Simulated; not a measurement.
Results of a calculation; reference values are marked as such.
Q: The californium ion Cf3+, configuration [Hg] 5f9 6p5 7s1 (not the ground configuration). Code: a radial shooting solver on a logarithmic mesh with Libxc functionals. Model: Dirac Kohn-Sham, SOGGA, spin-unpolarised, spherical densities, finite nucleus; open shells are shared between the two j in proportion to 2j + 1; Fermi nuclear charge, rms radius 5.84 fm (estimated from 0.836 A^(1/3) + 0.57 fm).

Spin-orbit splittings of the eigenvalues, e(l+1/2) - e(l-1/2), with zeta = 2 splitting/(2l+1) and mean radii in bohr:

| shell | occ. | splitting (eV) | zeta (eV) | <r> j=l-1/2 | <r> j=l+1/2 |
|---|---|---|---|---|---|
| 2p | 6 | 5263 | 3509 | 0.04101 | 0.05209 |
| 3p | 6 | 1233 | 821.7 | 0.1250 | 0.1448 |
| 3d | 10 | 240.6 | 96.23 | 0.1244 | 0.1301 |
| 4p | 6 | ? | ? | 0.2859 | 0.3241 |
| 4d | 10 | 59.53 | 23.81 | 0.3183 | 0.3293 |
| 4f | 14 | 16.32 | 4.662 | 0.3132 | 0.3185 |
| 5p | 6 | 84.48 | 56.32 | 0.6086 | 0.6891 |
| 5d | 10 | 12.59 | 5.037 | 0.7566 | 0.7841 |
| 5f | 9 | 1.778 | 0.5081 | 1.094 | 1.123 |
| 6p | 5 | 14.37 | 9.579 | 1.413 | 1.639 |

Estimate the 4p splitting.

A: 331.6 eV (zeta = 221.1 eV).

Run time: the run behind this took 0.22 s (wall time) on one thread (processor not recorded).
